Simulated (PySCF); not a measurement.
Constitutional and geometric isomers with formula H6O2Si3. Isolated molecules, 0 K electronic values unless said otherwise. One relaxed conformer stands for each flexible species; it need not be the lowest. Strings in code marks are SMILES.

The LUMO from two functionals at the same geometries (B3LYP-D3(BJ)/def2-TZVP), both in PySCF: PBE-D3(BJ)/def2-TZVP and ωB97X-D3(BJ)/def2-TZVP. 

```csv
species,PBE-D3(BJ)/def2-TZVP (eV)
"`[Si@@H]([SiH3])(O)[SiH]=O` (O–Si–Si–Si torsion 119°, Si–Si–O–H torsion -2°)",-3.30
"`[SiH2](O)[Si]([SiH3])=O` (Si–Si–Si–O torsion 1°, Si–Si–O–H torsion -179°)",-3.29
`O[SiH](O)[SiH]=[SiH2]`,-2.83
```

Task: What does ωB97X-D3(BJ)/def2-TZVP give for each?

Result: 
- `[Si@@H]([SiH3])(O)[SiH]=O` (O–Si–Si–Si torsion 119°, Si–Si–O–H torsion -2°): -0.47
- `[SiH2](O)[Si]([SiH3])=O` (Si–Si–Si–O torsion 1°, Si–Si–O–H torsion -179°): -0.43
- `O[SiH](O)[SiH]=[SiH2]`: -0.30
Over these rows, drawn at random from the members with no instability flagged (it was tested for open shells, ions and some series alone), PBE minus ωB97X-D3(BJ): mean -2.74 eV, from -2.87 eV to -2.53 eV.
